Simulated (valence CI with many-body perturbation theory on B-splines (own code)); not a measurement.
Rn³⁶⁺: calculated level list

Calculated by configuration interaction combined with many-body perturbation theory (CI+MBPT): four valence electrons over a frozen Dirac-Fock core [Kr] 4d10, radial functions for each j: 8 s, 8 p, 9 d, 9 f, 6 g, 3 h, 2 i, with the one-electron correlation potential Σ1 (screened to all orders), the two-electron term Σ2, the three-electron term Σ3, Breit, model QED; selected single and double excitations, second order for the rest, scaled by the run's own slope (own B-spline code, finite nucleus).

The last digits are not significant, and no measured levels were compared; by estimate large intervals hold to a few tenths of a per cent, small ones and those within an open d or f shell to about a per cent. Core correlation moves these levels by up to 6600 cm⁻¹, and in measured spectra 5 to 20 % of such shifts remained as error; rates that hang on mixing are uncertain with them. Only levels of the ground parity were solved; by the run's estimate the other parity begins above the list, which can be wrong where configurations are misplaced.

Levels 1 to 45 of 64, with energies above the lowest level, (4f5/2^4) J=4. "Leading %" is the weight of the configuration and term that name the level; weights of strongly mixed levels are sums over their largest components and can fall short. In the jj column 3d3/2^4 stands for four electrons in 3d with j = 3/2.

```tsv
No.	Configuration	Term	J	E (cm⁻¹)	Leading %	Leading jj	g
1	4f4	5I	4	0.0	57	4f5/2^4 (83 %)	0.709
2	4f4	3F	2	42330	33	4f5/2^4 (95 %)	0.877
3	4f4	5I	5	51677	80	4f5/2^3 4f7/2 (90 %)	0.924
4	4f4	5I	6	79793	57	4f5/2^3 4f7/2 (71 %)	1.004
5	4f4	5I	4	80680	25	4f5/2^3 4f7/2 (80 %)	0.981
6	4f4	5F	1	85132	68	4f5/2^3 4f7/2 (96 %)	0.197
7	4f4	3K	7	91708	38	4f5/2^3 4f7/2 (82 %)	1.025
8	4f4	5F	3	96096	38	4f5/2^3 4f7/2 (95 %)	1.023
9	4f4	5G	2	98902	46	4f5/2^3 4f7/2 (94 %)	0.723
10	4f4	3K	8	99310	29	4f5/2^3 4f7/2 (89 %)	1.037
11	4f4	5G	3	103200	47	4f5/2^3 4f7/2 (97 %)	1.015
12	4f4	5S	2	107780	33	4f5/2^3 4f7/2 (85 %)	1.442
13	4f4	3P	0	118430	51	4f5/2^4 (89 %)	
14	4f4	3G	5	122260	29	4f5/2^3 4f7/2 (79 %)	1.112
15	4f4	3K	6	131740	52	4f5/2^2 4f7/2^2 (79 %)	0.952
16	4f4	5F	4	138570	46	4f5/2^3 4f7/2 (52 %)	1.203
17	4f4	5I	7	143520	51	4f5/2^2 4f7/2^2 (72 %)	1.034
18	4f4	5I	8	152970	40	4f5/2^2 4f7/2^2 (76 %)	1.070
19	4f4	5G	4	160740	51	4f5/2^2 4f7/2^2 (83 %)	1.012
20	4f4	5D	1	162360	73	4f5/2^3 4f7/2 (91 %)	1.486
21	4f4	5F	2	164710	41	4f5/2^2 4f7/2^2 (88 %)	1.112
22	4f4	3F	4	165180	28	4f5/2^3 4f7/2 (66 %)	1.124
23	4f4	3G	3	166880	46	4f5/2^2 4f7/2^2 (95 %)	0.930
24	4f4	5G	5	168140	32	4f5/2^2 4f7/2^2 (64 %)	1.126
25	4f4	5F	5	171060	40	4f5/2^2 4f7/2^2 (65 %)	1.130
26	4f4	3F	2	171240	30	4f5/2^2 4f7/2^2 (80 %)	1.187
27	4f4	3P	1	174600	64	4f5/2^2 4f7/2^2 (93 %)	1.032
28	4f4	3H	6	175740	35	4f5/2^3 4f7/2 (62 %)	1.149
29	4f4	5D	3	178360	31	4f5/2^2 4f7/2^2 (66 %)	1.244
30	4f4	3M	9	181880	69	4f5/2^2 4f7/2^2 (99 %)	1.038
31	4f4	3L	8	182400	65	4f5/2^2 4f7/2^2 (95 %)	1.008
32	4f4	3F	4	187120	49	4f5/2^2 4f7/2^2 (83 %)	1.168
33	4f4	3P	0	187290	92	4f5/2^2 4f7/2^2 (97 %)	
34	4f4	3H	5	187560	49	4f5/2^2 4f7/2^2 (75 %)	1.077
35	4f4	5D	2	190000	26	4f5/2^2 4f7/2^2 (80 %)	0.956
36	4f4	3I	6	193100	58	4f5/2^2 4f7/2^2 (91 %)	1.049
37	4f4	5D	2	194200	32	4f5/2^2 4f7/2^2 (67 %)	1.118
38	4f4	3I	7	202000	52	4f5/2^2 4f7/2^2 (89 %)	1.062
39	4f4	3F	3	209250	34	4f5/2^2 4f7/2^2 (63 %)	1.158
40	4f4	3H	6	209290	49	4f5/2^2 4f7/2^2 (63 %)	1.070
41	4f4	3M	10	212980	65	4f5/2^2 4f7/2^2 (87 %)	1.060
42	4f4	3K	7	214100	60	4f5/2 4f7/2^3 (84 %)	1.022
43	4f4	3H	4	217380	29	4f5/2^2 4f7/2^2 (72 %)	1.074
44	4f4	3K	6	221480	43	4f5/2^2 4f7/2^2 (66 %)	1.065
45	4f4	5I	8	222240	36	4f5/2 4f7/2^3 (72 %)	1.072
```

Where two levels of one J and parity lie close, their mixing, g and order are uncertain.

The ionisation energy to 4f3 4I°_9/2 of the next ion comes out as 1507.8 eV (NIST: 1520 ± 80 eV (theoretical)). All 64 levels together are meant to be complete up to 266640 cm⁻¹.

Run time: the run behind this needed 4.4 min of wall time on one thread of Intel Xeon at 2.3 GHz. The host was shared, so the time is rough.
